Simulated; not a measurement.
`C[O][Ga]([CH3])[NH2]` + HCl → `C[O][Ga]([CH3])[Cl]` + NH₃  (ligand exchange at a Ga–N bond)

Gas-phase electronic energies from the program, PBE0-D4/def2-TZVP geometries. CCSD(T)/CBS adds triple-zeta CCSD(T) − MP2 to the extrapolated MP2 energy (def2 sets, frozen cores). This one scheme is used for every species. Functionals use def2-TZVPP. B3LYP here is the variant with VWN-RPA as its local correlation; programs differ in this. For Ga outer-core shells are correlated without core-valence functions, which leaves a few kJ/mol of doubt a bond. Scalar relativity is left out up to krypton. Each species was taken in one conformer, which may not be the lowest.

```json
{"level": "PBE-D4", "ΔE (kcal/mol)": "-20.5", "difference from CCSD(T)/CBS": "-1.4"}
{"level": "BHLYP-D4", "ΔE (kcal/mol)": "-21.4", "difference from CCSD(T)/CBS": "-2.3"}
{"level": "ωB97X-V", "ΔE (kcal/mol)": "-20.2", "difference from CCSD(T)/CBS": "-1.1"}
{"level": "BLYP", "ΔE (kcal/mol)": "-20.5", "difference from CCSD(T)/CBS": "-1.4"}
{"level": "B3LYP", "ΔE (kcal/mol)": "-20.7", "difference from CCSD(T)/CBS": "-1.6"}
{"level": "r2SCANh", "ΔE (kcal/mol)": "-21.3", "difference from CCSD(T)/CBS": "-2.2"}
{"level": "RPA@PBE/def2-TZVPP", "ΔE (kcal/mol)": "-18.5", "difference from CCSD(T)/CBS": "0.6"}
{"level": "CCSD/def2-SVP", "ΔE (kcal/mol)": "-19.8", "difference from CCSD(T)/CBS": "-0.7"}
{"level": "CCSD(T)/def2-SVP", "ΔE (kcal/mol)": "-19.7", "difference from CCSD(T)/CBS": "-0.6"}
{"level": "HF/def2-TZVPP", "ΔE (kcal/mol)": "-23.1", "difference from CCSD(T)/CBS": "-4.0"}
{"level": "CCSD(T)/CBS", "ΔE (kcal/mol)": "-19.1", "difference from CCSD(T)/CBS": "0"}
```

Largest T1 diagnostic among the species: 0.013.

In def2-TZVPP, CCSD(T) changes the Hartree–Fock value by +3.7 kcal/mol (the triples alone add +0.1 kcal/mol) and MP2 changes it by +3.5 kcal/mol. From BLYP to BHLYP (50 % exact exchange), in def2-TZVPP and without D4, ΔE moves by −0.8 kcal/mol. Leaving LDA and LC-ωPBE aside and taking each functional with its dispersion term where it has one, the values, not all of them listed here, spread over 2.9 kcal/mol, from B97M-V to CAM-B3LYP-D4. LDA lies +2.6 kcal/mol from PBE without D4.

CCSD(T)/CBS has its own doubt, a few kJ/mol and more with outer-core shells, so smaller differences from it don't rank the levels.

Wall-clock times of runs on species here (2 to 13 atoms): PBE0-D4/def2-TZVPP single point (4 runs), 0.2 to 3.2 s each on 2 to 4 threads, plus one NVIDIA H100 GPU for one of the runs; BHLYP-D4/def2-TZVPP single point (4 runs), 0.25 to 2.9 s each on 2 to 4 threads, plus one NVIDIA H100 GPU for one of the runs; B97M-V/def2-TZVPP single point (4 runs), 0.7 to 4 s each on 2 to 4 threads, plus one NVIDIA H100 GPU for one of the runs; PBE0-D4/def2-TZVP vibrational analysis (4 runs), 1.5 s to 3.2 min each on 2 to 4 threads, plus one NVIDIA H100 GPU for one of the runs. They ran on AMD EPYC 7R13 or AMD EPYC 9R45 (where recorded). Some hosts and some GPUs were shared with other jobs. The program was a development build.
